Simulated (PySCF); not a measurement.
MTl cations for M along the sixth-period p block

PBE with double-zeta basis sets in PySCF, for the lowest determinant that a PBE0 search found; no spin–orbit coupling. De refers to high-spin ground-configuration atoms (the charge goes to the atom of lower measured ionisation energy or higher electron affinity, which is not always the lowest computed limit). A positive dipole points towards Tl; it is taken about the centre of mass and depends on that origin.

```csv
M,basis,charged atom,state (unpaired electrons),Re (Å),ωe (cm⁻¹),De (eV),μ (D)
Tl,def2-SVP,Tl+,doublet (σ ↑),3.739,45.7,1.46,n/a
Pb,cc-pVDZ-PP,Tl+,"triplet (σ ↑, π ↑)",3.433,57.3,n/a,1.18
Bi,def2-SVP,Tl+,"quartet (σ ↑, π ↑↑)",3.338,58.9,n/a,2.75
At,def2-SVP,Tl+,doublet (π ↑),3.433,63.9,n/a,3.92
```

The shortest bond is that of TlBi⁺ (3.338 Å), the longest that of Tl₂⁺ (3.739 Å).

The rows differ in basis set, which adds steps of its own.

The state changes along the series, so neighbouring rows are not always alike in their bonding.

Spin–orbit coupling is left out, which matters for elements this heavy, above all for dissociation energies. Counting both spins, an empty level lies below a filled one in some of these solutions, because spin and occupation are held. States were picked by a PBE0 search and need not be the measured ground states.
